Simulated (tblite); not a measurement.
Compound: C₉H₈F₂.
SMILES with atom numbers: `[F:1][CH2:2][C:3]1=[CH:4]/[CH:5]=[CH:6]\[CH:7]=[CH:8]/[C:9]([F:10])=[CH:11]\1` (hydrogens: H12, H13 on C2; H14 on C4; H15 on C5; H16 on C6; H17 on C7; H18 on C8; H19 on C11)

Computed with GFN2-xTB (tblite), gas phase: L-BFGS steps from a force-field or distance-geometry start until the largest atomic force falls under 0.01 eV/Å.

Step 2: E = -890.3726 eV
```
atom  x, y, z in Å  |  force x, y, z in eV/Å
F1      3.2414   -0.2006    1.0520    0.020   0.005   0.033
C2      2.3755    0.7987    0.6975   -0.035   0.039  -0.081
C3      1.1454    0.2653    0.0034   -0.023  -0.101   0.030
C4      0.9760   -1.0388   -0.1991   -0.200  -0.008   0.029
C5     -0.1324   -1.6936   -0.8966   -0.031   0.148  -0.056
C6     -1.4315   -1.5844   -0.6380    0.096   0.037  -0.019
C7     -2.0563   -0.7650    0.3970    0.038   0.042   0.004
C8     -1.9031    0.5414    0.5843   -0.020  -0.038  -0.037
C9     -1.0544    1.4336   -0.2051    0.092  -0.121   0.057
F10    -1.6956    2.5554   -0.6340   -0.026  -0.121   0.029
C11     0.2427    1.3270   -0.4624    0.000   0.011  -0.026
H12     2.1030    1.3300    1.6167   -0.033  -0.018   0.054
H13     2.9345    1.4867    0.0501   -0.021  -0.030  -0.049
H14     1.7393   -1.7282    0.1317    0.119  -0.002   0.051
H15     0.1852   -2.3895   -1.6610    0.041  -0.076  -0.051
H16    -2.1297   -2.2012   -1.1899   -0.022  -0.023  -0.018
H17    -2.7630   -1.2943    1.0232   -0.033  -0.040   0.028
H18    -2.4923    1.0386    1.3372   -0.096   0.146   0.112
H19     0.7056    2.1281   -1.0144    0.133   0.152  -0.090
```

Step 3: E = -890.3757 eV
```
atom  x, y, z in Å  |  force x, y, z in eV/Å
F1      3.2417   -0.2004    1.0524    0.004   0.026   0.020
C2      2.3750    0.7991    0.6964   -0.030   0.003  -0.018
C3      1.1449    0.2642    0.0038   -0.026  -0.054   0.014
C4      0.9729   -1.0394   -0.1987   -0.041  -0.017   0.084
C5     -0.1320   -1.6914   -0.8976   -0.060   0.051  -0.114
C6     -1.4308   -1.5838   -0.6381    0.047   0.010  -0.044
C7     -2.0559   -0.7652    0.3970    0.008   0.042   0.032
C8     -1.9034    0.5415    0.5839   -0.064  -0.032   0.046
C9     -1.0533    1.4317   -0.2041    0.073  -0.058   0.023
F10    -1.6960    2.5536   -0.6336   -0.018  -0.125   0.031
C11     0.2433    1.3272   -0.4630    0.047   0.038  -0.049
H12     2.1025    1.3297    1.6176   -0.025  -0.027   0.018
H13     2.9342    1.4863    0.0493   -0.020  -0.023  -0.055
H14     1.7410   -1.7282    0.1324    0.044   0.040   0.023
H15     0.1858   -2.3905   -1.6617    0.025  -0.032  -0.014
H16    -2.1300   -2.2015   -1.1902    0.004   0.001  -0.001
H17    -2.7633   -1.2948    1.0236   -0.014  -0.027   0.008
H18    -2.4937    1.0407    1.3388   -0.045   0.099   0.043
H19     0.7076    2.1304   -1.0157    0.090   0.086  -0.046
```

Step 4: E = -890.3793 eV
```
atom  x, y, z in Å  |  force x, y, z in eV/Å
F1      3.2420   -0.1994    1.0535   -0.009   0.036   0.006
C2      2.3736    0.7994    0.6951   -0.013  -0.019   0.037
C3      1.1432    0.2620    0.0045    0.014   0.027  -0.006
C4      0.9691   -1.0416   -0.1955    0.061   0.012   0.059
C5     -0.1323   -1.6879   -0.9027   -0.031  -0.039  -0.079
C6     -1.4299   -1.5827   -0.6393   -0.033   0.006  -0.037
C7     -2.0555   -0.7652    0.3980   -0.017   0.013   0.035
C8     -1.9061    0.5415    0.5854   -0.023   0.003   0.090
C9     -1.0505    1.4281   -0.2024    0.052   0.002  -0.005
F10    -1.6970    2.5479   -0.6322   -0.017  -0.094   0.020
C11     0.2463    1.3288   -0.4653    0.023   0.024  -0.034
H12     2.1012    1.3286    1.6189   -0.014  -0.030  -0.030
H13     2.9336    1.4855    0.0466   -0.041  -0.032  -0.035
H14     1.7436   -1.7265    0.1336   -0.025   0.045   0.013
H15     0.1871   -2.3925   -1.6626    0.011   0.009  -0.003
H16    -2.1302   -2.2018   -1.1904    0.018   0.027   0.008
H17    -2.7638   -1.2959    1.0239    0.000  -0.023  -0.011
H18    -2.4963    1.0458    1.3415    0.012   0.036  -0.036
H19     0.7121    2.1350   -1.0182    0.033  -0.003   0.010
```

**Question.** Estimate the geometry and energy of step 5. (The exact step hangs on the optimiser's Hessian estimate; all steps are aligned on step 4, rigid shifts and turns removed.)

**Answer.** E = -890.3804 eV, largest force 0.069 eV/Å
```
atom  x, y, z in Å  |  force x, y, z in eV/Å
F1      3.2420   -0.1983    1.0541   -0.003   0.024   0.005
C2      2.3728    0.7992    0.6951   -0.002  -0.015   0.028
C3      1.1427    0.2615    0.0047    0.023   0.041  -0.015
C4      0.9680   -1.0423   -0.1933    0.044   0.026   0.006
C5     -0.1327   -1.6867   -0.9059   -0.017  -0.033  -0.007
C6     -1.4301   -1.5820   -0.6403   -0.017   0.020  -0.017
C7     -2.0556   -0.7651    0.3990   -0.016   0.012   0.022
C8     -1.9074    0.5417    0.5873    0.037  -0.001   0.058
C9     -1.0483    1.4264   -0.2016   -0.010   0.005   0.011
F10    -1.6978    2.5439   -0.6312   -0.023  -0.060   0.006
C11     0.2478    1.3298   -0.4668    0.044   0.001  -0.021
H12     2.1004    1.3276    1.6190   -0.014  -0.017  -0.029
H13     2.9326    1.4846    0.0448   -0.049  -0.034  -0.020
H14     1.7445   -1.7252    0.1345   -0.035   0.029   0.019
H15     0.1879   -2.3933   -1.6632    0.007   0.014  -0.013
H16    -2.1300   -2.2015   -1.1904    0.004   0.025   0.000
H17    -2.7641   -1.2968    1.0238   -0.003  -0.025  -0.014
H18    -2.4973    1.0487    1.3422    0.021   0.022  -0.044
H19     0.7147    2.1370   -1.0193    0.010  -0.034   0.026
```

The energy changes by -0.0011 eV. The first-order estimate −F·Δx gives -0.0016 eV and the mean of the old and new forces, exact on a quadratic surface, -0.0011 eV. The step makes an angle of 49° with the force vector and moves no atom by more than 0.004 Å.

The cost below is that of the whole relaxation. The run took 0.56 s on one thread of an AMD EPYC 7R43, no GPU, on a shared host.
